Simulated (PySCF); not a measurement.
Someone meant to run PBE/6-31G in PySCF on C2H8BFN2 (SMILES CNB(F)NC), singlet, at a GFN2-xTB geometry.

The PySCF input:
```python
from pyscf import gto, scf, dft

mol = gto.M(
    atom='''
B    -0.173816    0.082634    0.351262
F    -0.324798    0.002971    1.694291
N     0.874943   -0.634764   -0.239592
C     1.829963   -1.468699    0.453860
H     1.023461   -0.599202   -1.234091
H     2.850123   -1.099083    0.310815
H     1.780763   -2.501749    0.096003
H     1.598732   -1.454957    1.515875
N    -1.101557    0.890025   -0.324683
C    -1.218680    1.184524   -1.730766
H    -1.799549    1.351402    0.236936
H    -1.087068    2.254644   -1.921897
H    -2.199718    0.885725   -2.113470
H    -0.455883    0.641535   -2.283735
''',
    basis='6-31g',
    charge=0,
    spin=0,
    verbose=4,
)

mf = dft.RKS(mol)
mf.xc = 'pbe,'
mf.kernel()
```

Output, abridged:

```
PySCF version 2.14.0

[INPUT] verbose = 4
[INPUT] num. atoms = 14
[INPUT] num. electrons = 48
[INPUT] charge = 0
[INPUT] spin (= nelec alpha-beta = 2S) = 0
[INPUT] symmetry False subgroup None
[INPUT] Mole.unit = angstrom
[INPUT] Symbol           X                Y                Z      unit          X                Y                Z       unit  Magmom
[...]
nuclear repulsion = 236.925080825976
number of shells = 46
number of NR pGTOs = 164
number of NR cGTOs = 70
basis = 6-31g
ecp = {}

******** <class 'pyscf.dft.rks.RKS'> ********
method = RKS
initial guess = minao
damping factor = 0
level_shift factor = 0
DIIS = <class 'pyscf.scf.diis.CDIIS'>
diis_start_cycle = 1
diis_space = 8
diis_damp = 0
SCF conv_tol = 1e-09
SCF conv_tol_grad = None
SCF max_cycles = 50
direct_scf = True
direct_scf_tol = 1e-13
XC library pyscf.dft.libxc version 7.1.2
    S. Lehtola, C. Steigemann, M. J. T. Oliveira, and M. A. L. Marques,  SoftwareX 7, 1–5 (2018)
XC functionals = pbe,
    J. P. Perdew, K. Burke, and M. Ernzerhof,  Phys. Rev. Lett. 77, 3865 (1996)
    J. P. Perdew, K. Burke, and M. Ernzerhof,  Phys. Rev. Lett. 78, 1396 (1997)
radial grids:
    Treutler-Ahlrichs [JCP 102, 346 (1995); DOI:10.1063/1.469408] (M4) radial grids

becke partition: Becke, JCP 88, 2547 (1988); DOI:10.1063/1.454033
pruning grids: <function nwchem_prune>
grids dens level: 3
symmetrized grids: False
atomic radii adjust function: <function treutler_atomic_radii_adjust>
small_rho_cutoff = 0
Set gradient conv threshold to 3.16228e-05
Initial guess from minao.
tot grids = 162816
init E= -313.773464732244
[...]
cycle= 1 E= -313.197485117203  delta_E= 0.576  |g|= 0.716  |ddm|= 3.42
[...]
cycle= 2 E= -313.019813645898  delta_E= 0.178  |g|= 1.21  |ddm|= 1.94
[...]
cycle= 3 E= -313.304641441328  delta_E= -0.285  |g|= 0.09  |ddm|= 1.24
[...]
cycle= 4 E= -313.306083963479  delta_E= -0.00144  |g|= 0.0419  |ddm|= 0.117
[...]
cycle= 5 E= -313.30640730677  delta_E= -0.000323  |g|= 0.0118  |ddm|= 0.0449
[...]
cycle= 6 E= -313.306440455577  delta_E= -3.31e-05  |g|= 0.0028  |ddm|= 0.0121
[...]
cycle= 7 E= -313.306442124224  delta_E= -1.67e-06  |g|= 0.000748  |ddm|= 0.00263
[...]
cycle= 8 E= -313.30644229035  delta_E= -1.66e-07  |g|= 7.2e-05  |ddm|= 0.00108
[...]
cycle= 9 E= -313.306442291068  delta_E= -7.18e-10  |g|= 5.13e-05  |ddm|= 0.00012
[...]
cycle= 10 E= -313.306442291635  delta_E= -5.67e-10  |g|= 6.35e-06  |ddm|= 4.64e-05
[...]
Extra cycle  E= -313.306442291613  delta_E= 2.22e-11  |g|= 1.22e-05  |ddm|= 1.98e-05
converged SCF energy = -313.306442291613
```

### Question
Diagnose this run.

### Answer
A comma was put behind the name, which keeps the exchange part alone. The run ends without an error, but with the wrong result: -313.30644 Eh against -314.89273 Eh for the correct input (995.4 kcal/mol). Signs: functional in use pbe, in place of pbe. Mend: 'pbe'.
```diff
 mf = dft.RKS(mol)
-mf.xc = 'pbe,'
+mf.xc = 'pbe'
 mf.kernel()
```
